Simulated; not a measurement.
The gradient vanishes at this geometry of Cl2H4Si2 (drawn as Cl[SiH2][SiH2]Cl) (point group C2v).

```xyz
8

Cl     2.1176     1.1048    -1.0373
Si     1.1512    -0.2238     0.1973
Si    -1.1890     0.0216    -0.0105
Cl    -1.6310     1.4993    -1.3684
H      1.5824     0.0427     1.5926
H      1.5680    -1.5969    -0.1830
H     -1.8066    -1.2426    -0.4841
H     -1.7926     0.3951     1.2934
```
Charge 0, spin multiplicity 1.

Question: Is this stationary point a minimum or a saddle point for PBE0/def2-TZVP, restricted? Give the evidence from the Hessian.

Answer: First-order saddle, 54i cm⁻¹. Vibrational wavenumbers (cm⁻¹): 54i, 80, 202, 363, 400, 542, 557, 574, 682, 702, 796, 825 (the lowest ones). The lowest imaginary mode moves mainly H6, H8, H7, H5. Stepping along it and relaxing lowers the energy by 1.26 kcal/mol: the bonds are kept (that point against this one: another conformation, Cl–Si–Si–Cl torsions 64° against 0°), and the point group is then C2 (minimum). Another start of this set ends 0.51 kcal/mol lower than the final point (same bonds; that end against this one: another conformation, Cl–Si–Si–Cl torsions 180° against 64°; C2h).
